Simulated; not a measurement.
Calculated with an electronic-structure code (gas phase, PBE0-D4/def2-TZVP geometries, no zero-point term in ΔE). CBS: MP2 limit from def2 TZ/QZ plus the TZ coupled-cluster correction, frozen cores. DFT in def2-TZVPP. B3LYP here is the variant with VWN-RPA as its local correlation; programs differ in this. For Ge, Se outer-core shells are correlated without core-valence functions, which leaves a few kJ/mol of doubt a bond. Scalar relativity is left out up to krypton. Each species was taken in one conformer, which may not be the lowest.

Reaction (redistribution): `[GeH3][CH]=[Se]` + `CN([SiH3])[SiH2]O` → `[CH3][GeH2][CH]=[Se]` + `O[SiH2]N[SiH3]`

Problem. Is it downhill or uphill in electronic energy at CCSD(T)/CBS, and by how much? (Estimate.)

Solution. The calculation gave: Downhill: ΔE = -19.4 kcal/mol.

Problem. What do these levels give: PBE-D4, PBE, B3LYP, HF/CBS(def2), MP2/CBS(def2), CCSD/CBS(def2)? (Best estimate.)

Solution. Computed: PBE-D4 -17.5, PBE -18.0, B3LYP -18.4, HF/CBS(def2) -18.6, MP2/CBS(def2) -20.4, CCSD/CBS(def2) -19.5 kcal/mol.

Largest T1 diagnostic among the species: 0.014.

Wall time of a run on species here: PBE0-D4/def2-TZVP vibrational analysis, 2.3 min. It ran on 2 threads of Arm Neoverse V1. Shared host; development build.
